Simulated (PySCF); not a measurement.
C2H8GeO, SMILES [GeH]([OH])([CH3])[CH3]. Atoms are numbered in the order given.

```xyz
12

Ge     0.2754     0.0387     0.0000
C     -0.3349    -0.8855     1.6054
C     -0.3349    -0.8855    -1.6054
O     -0.3232     1.7269     0.0000
H      1.8039     0.2168     0.0000
H     -1.4313    -0.9819     1.6081
H     -0.0302    -0.3337     2.5063
H      0.0976    -1.8967     1.6519
H     -0.0302    -0.3337    -2.5063
H     -1.4313    -0.9819    -1.6081
H      0.0976    -1.8967    -1.6519
H     -1.2841     1.7808     0.0000
```

Coordinates come from a PBE0-D3(BJ)/def2-SVP optimisation. The structure was generated by enumeration, and PubChem lists no compound with its InChIKey, so it may never have been made. The values are those of a single conformer.

These are PBE/def2-TZVP (PySCF) values and carry that method's errors.

ESP charges are fitted to the potential on shells at 1.4 to 2.0 van der Waals radii. Atomic charges (e):

```json
[
 {"atom": "Ge1", "meta-Löwdin": "0.84", "ESP fit": "0.95", "Mulliken": "0.41", "Löwdin": "0.37", "IAO": "0.98"},
 {"atom": "C2", "meta-Löwdin": "-0.58", "ESP fit": "-0.84", "Mulliken": "-0.48", "Löwdin": "-0.51", "IAO": "-0.71"},
 {"atom": "C3", "meta-Löwdin": "-0.58", "ESP fit": "-0.84", "Mulliken": "-0.48", "Löwdin": "-0.51", "IAO": "-0.71"},
 {"atom": "O4", "meta-Löwdin": "-0.72", "ESP fit": "-0.74", "Mulliken": "-0.53", "Löwdin": "-0.23", "IAO": "-0.75"},
 {"atom": "H5", "meta-Löwdin": "-0.08", "ESP fit": "-0.14", "Mulliken": "-0.02", "Löwdin": "-0.05", "IAO": "-0.10"},
 {"atom": "H6", "meta-Löwdin": "0.12", "ESP fit": "0.20", "Mulliken": "0.13", "Löwdin": "0.12", "IAO": "0.15"},
 {"atom": "H7", "meta-Löwdin": "0.13", "ESP fit": "0.20", "Mulliken": "0.15", "Löwdin": "0.13", "IAO": "0.16"},
 {"atom": "H8", "meta-Löwdin": "0.13", "ESP fit": "0.20", "Mulliken": "0.13", "Löwdin": "0.13", "IAO": "0.16"},
 {"atom": "H9", "meta-Löwdin": "0.13", "ESP fit": "0.20", "Mulliken": "0.15", "Löwdin": "0.13", "IAO": "0.16"},
 {"atom": "H10", "meta-Löwdin": "0.12", "ESP fit": "0.20", "Mulliken": "0.13", "Löwdin": "0.12", "IAO": "0.15"},
 {"atom": "H11", "meta-Löwdin": "0.13", "ESP fit": "0.20", "Mulliken": "0.13", "Löwdin": "0.13", "IAO": "0.16"},
 {"atom": "H12", "meta-Löwdin": "0.33", "ESP fit": "0.40", "Mulliken": "0.29", "Löwdin": "0.16", "IAO": "0.35"}
]
```
